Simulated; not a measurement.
Consider the formal exchange of groups at a C–C bond: `CCC1=C[SiH2]1` + `CCB(C)O` → `CCB(O)CC` + `CC1=C[SiH2]1`.

Computed with an electronic-structure code on PBE0-D4/def2-TZVP structures; ΔE is electronic, products minus reactants. CBS: MP2 limit from def2 TZ/QZ plus the TZ coupled-cluster correction, frozen cores. Functionals use def2-TZVPP. B3LYP here is the variant with VWN-RPA as its local correlation; programs differ in this. One conformer a species, not always the lowest.

`CCC1=C[SiH2]1`:

Z-matrix (Å, degrees):
```
C
C 1 1.519
H 1 1.093 2 111.0
H 1 1.092 2 111.1 3 120.2
H 1 1.093 2 111.0 3 -119.7
C 2 1.482 1 113.8 3 59.8
H 2 1.096 1 110.7 3 -62.3
H 2 1.096 1 110.7 3 -178.1
Si 6 1.814 2 154.6 1 179.7
C 6 1.333 2 137.4 1 -0.3
H 9 1.484 6 121.8 2 -75.7
H 9 1.485 6 121.9 2 75.8
H 10 1.084 6 135.7 2 0.0
```

`CCB(C)O`:

```xyz
14

C    -1.166    0.484    1.489
C    -0.273    0.766    0.288
B     0.325   -0.490   -0.463
C     1.345   -0.343   -1.646
O    -0.015   -1.756   -0.092
H    -2.044   -0.108    1.210
H    -1.541    1.401    1.949
H    -0.630   -0.066    2.270
H    -0.821    1.359   -0.457
H     0.562    1.416    0.579
H     1.424   -1.249   -2.250
H     2.342   -0.140   -1.234
H     1.111    0.502   -2.299
H    -0.619   -1.775    0.656
```

`CCB(O)CC`:

Z-matrix (Å, degrees):
```
C
C 1 1.525
H 1 1.093 2 111.7
H 1 1.093 2 111.7 3 -120.2
H 1 1.093 2 111.4 3 119.8
B 2 1.573 1 116.8 3 174.0
H 2 1.095 1 110.8 3 -59.2
H 2 1.102 1 108.8 3 55.6
C 6 1.581 2 123.9 1 -33.2
O 6 1.365 2 116.0 1 147.0
C 9 1.534 6 111.1 2 91.5
H 9 1.098 6 110.6 2 -147.3
H 9 1.095 6 110.8 2 -29.8
H 10 0.961 6 113.0 2 176.2
H 11 1.094 9 111.5 6 59.2
H 11 1.093 9 111.5 6 179.3
H 11 1.092 9 111.4 6 -60.6
```

`CC1=C[SiH2]1`:

Cartesian coordinates in Å:
```
C -0.975 0.559 -1.111
C -0.104 -0.026 -0.070
C -0.023 -1.156 0.631
Si 1.304 -0.018 1.076
H -1.785 -0.119 -1.394
H -1.410 1.498 -0.760
H -0.391 0.800 -2.004
H -0.593 -2.076 0.683
H 1.279 0.757 2.342
H 2.698 -0.219 0.607
```

| level | ΔE (kJ/mol) |
| --- | --- |
| PBE | 18.7 |
| r2SCAN | 20.6 |
| PBE0 | 19.1 |
| B3LYP | 18.2 |
| MP2/def2-TZVPP | 18.8 |
| SCS-MP2/def2-TZVPP | 17.7 |
| HF/def2-QZVPP | 17.8 |
| SCS-MP2/def2-QZVPP | 18.0 |

(1) What does CCSD(T)/CBS give? (Best estimate.)

Largest T1 diagnostic among the species: 0.012.

Results:

(1) The program gave: +18.5 kJ/mol. The listed levels differ from it by 0.2, 2.1, 0.6, -0.3, 0.3, -0.8, -0.7, -0.5 kJ/mol.

CCSD(T)/CBS has its own doubt, a few kJ/mol and more with outer-core shells, so smaller differences from it don't rank the levels.

Wall times of runs on species here (10 to 17 atoms): PBE0-D4/def2-TZVPP single point (4 runs), 2.3 to 3.4 s each on 2 to 8 threads; MP2/def2-QZVPP single point (4 runs), 26 to 31 s each on 2 to 8 threads; PBE0-D4/def2-TZVP relaxation (4 runs), 22 to 36 s each on 2 to 8 threads; PBE0-D4/def2-TZVP vibrational analysis (2 runs), 2.2 to 3.1 min each on 2 to 4 threads; CCSD(T)/def2-TZVPP single point (4 runs), 73 s to 7.4 min each on 2 to 8 threads. They ran on various Arm Neoverse and Intel Xeon processors. The hosts were shared, so the times are rough. The program was a development build.
